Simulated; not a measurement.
The numbers below are computed, except where a source is named.
The astatine ion At40+, configuration [Kr] 4d9. Level of theory: Dirac Kohn-Sham, exchange-only PBE, spin-unpolarised, spherical densities, finite nucleus; open shells fill j = l - 1/2 first; Fermi nuclear charge, rms radius 5.5391 fm (a radial shooting solver on a logarithmic mesh with Libxc functionals).

Normalised radial functions P(r) = r R(r) (large component), r in bohr:

r	3d3/2	3d5/2	4d5/2
0.0008493	0.0001	0.0000	0.0000
0.0009576	0.0002	0.0000	0.0000
0.00108	0.0002	0.0001	0.0000
0.001217	0.0003	0.0001	0.0000
0.001373	0.0004	0.0001	0.0001
0.001547	0.0005	0.0001	0.0001
0.001745	0.0006	0.0002	0.0001
0.001967	0.0008	0.0003	0.0002
0.002218	0.0011	0.0004	0.0003
0.002501	0.0014	0.0006	0.0004
0.00282	0.0019	0.0008	0.0005
0.003179	0.0025	0.0011	0.0007
0.003585	0.0033	0.0016	0.0010
0.004074	0.0045	0.0023	0.0015
0.004593	0.0060	0.0033	0.0020
0.005179	0.0080	0.0046	0.0029
0.005839	0.0106	0.0064	0.0040
0.006584	0.0142	0.0089	0.0055
0.007423	0.0190	0.0123	0.0077
0.00837	0.0253	0.0171	0.0107
0.009437	0.0338	0.0236	0.0148
0.01064	0.0452	0.0325	0.0203
0.012	0.0602	0.0445	0.0278
0.01353	0.0799	0.0607	0.0379
0.01525	0.1059	0.0825	0.0514
0.0172	0.1398	0.1113	0.0694
0.01939	0.1837	0.1493	0.0929
0.02186	0.2401	0.1989	0.1235
0.02465	0.3117	0.2628	0.1628
0.02779	0.4015	0.3442	0.2125
0.03133	0.5127	0.4463	0.2745
0.03533	0.6482	0.5723	0.3502
0.03983	0.8101	0.7248	0.4407
0.04491	0.9993	0.9054	0.5458
0.05063	1.2148	1.1138	0.6639
0.05709	1.4527	1.3470	0.7910
0.06437	1.7054	1.5985	0.9201
0.07258	1.9612	1.8575	1.0405
0.08183	2.2042	2.1089	1.1379
0.09226	2.4150	2.3335	1.1943
0.104	2.5718	2.5095	1.1898
0.1173	2.6536	2.6148	1.1046
0.1322	2.6435	2.6305	0.9230
0.1491	2.5326	2.5454	0.6379
0.1681	2.3233	2.3590	0.2553
0.1911	2.0091	2.0631	-0.2343
0.2154	1.6583	1.7217	-0.7266
0.2429	1.2891	1.3542	-1.1955
0.2739	0.9377	0.9973	-1.5810
0.3088	0.6334	0.6826	-1.8296
0.3482	0.3937	0.4303	-1.9074
0.3925	0.2230	0.2475	-1.8115
0.4426	0.1138	0.1285	-1.5717
0.499	0.0517	0.0594	-1.2434
0.5626	0.0206	0.0242	-0.8926
0.6344	0.0071	0.0085	-0.5770
0.7153	0.0021	0.0025	-0.3324
0.8064	0.0005	0.0006	-0.1683
0.9093	0.0001	0.0001	-0.0738
1.025	0.0000	0.0000	-0.0275
1.156	0.0000	0.0000	-0.0086

3d3/2: eigenvalue -4567.3 eV, 0 radial nodes, <r> = 0.148 bohr, 90 % of the charge inside 0.230 bohr. 3d5/2: eigenvalue -4442.1 eV, 0 radial nodes, <r> = 0.153 bohr, 90 % of the charge inside 0.236 bohr. 4d5/2: eigenvalue -1978.2 eV, 1 radial node at r = 0.180 bohr, <r> = 0.360 bohr, 90 % of the charge inside 0.525 bohr.

Time and hardware: the run behind this took 0.1 s on one thread (processor not recorded).
